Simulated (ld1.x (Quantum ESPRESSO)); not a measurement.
Transferability test, TM potential for californium

* Element: Cf (Z = 98)
* Generator: ld1.x (Quantum ESPRESSO) 7.5
* Type: norm-conserving Troullier–Martins (Kleinman–Bylander form)
* Functional: PW91
* Relativity: scalar-relativistic
* Frozen core: [Xe] 4f14 5d10
* Valence charge: 20
* Reference configuration: 5f9 6s2 6p6 6d0 7s0 7p0 (charge +3)
* Partial waves: 6s (bound): rc 2.05 bohr; 6p (bound): rc 2.00 bohr; 5f (bound): rc 1.25 bohr; 6d (bound, empty): rc 2.85 bohr
* Local potential: the d channel
* Core correction: none

Energies are relative to the spin-unpolarised reference configuration 5f9 6s2 6p6 6d0 7s0 7p0; without spin polarisation the order of configurations can differ from experiment. The frozen-core shift is the all-electron ΔE with the core orbitals held at their reference shape minus the fully relaxed ΔE.

```csv
valence configuration,charge,ΔE all-electron (eV),error AE − PS (meV),frozen-core shift (meV)
5f10 6s2 6p6 6d0 7s2 7p0,0,-44.581,+1579,+65
5f10 6s2 6p6 6d0 7s1 7p0,+1,-37.946,+1041,+74
5f10 6s2 6p6 6d0 7s0 7p0,+2,-25.568,-82,+86
5f8 6s2 6p6 6d0 7s0 7p0,+4,40.901,+25,-10
5f11 6s2 6p6 6d0 7s0 7p0,+1,-37.616,-209,+170
5f10 6s2 6p6 6d1 7s0 7p0,+1,-34.998,-48,+72
5f10 6s1 6p6 6d0 7s2 7p0,+1,17.363,+3020,+139
```

Levels in the configuration 5f10 6s2 6p6 6d0 7s0 7p0:

```csv
level,all-electron (eV),pseudo (eV)
5f,-18.409,-18.338
6s,-70.779,-70.633
6p,-38.534,-38.552
```

These tests converged, but a pseudo level misses the all-electron one widely, so the file describes the atom poorly there or has found another state: 5f10 6s2 6p6 6d0 7s2 7p0: 5f by 1.3 eV (a node warning on the way); 5f8 6s2 6p6 6d0 7s0 7p0: empty 7s by 4.2 eV (a node warning on the way). ld1.x printed “convergence not achieved” for 7 of the counted tests; their residual had stalled under 1e-8, short of the target of 1e-14. A variational frozen-core shift is positive and of second order in the change. This column holds negative values, so the frozen-core run of ld1.x carries numerical noise or an error of first order here, and the column gives no more than the rough size of the effect.

Run time: the calculation behind this took 7.5 s of wall time on one thread (processor not recorded).
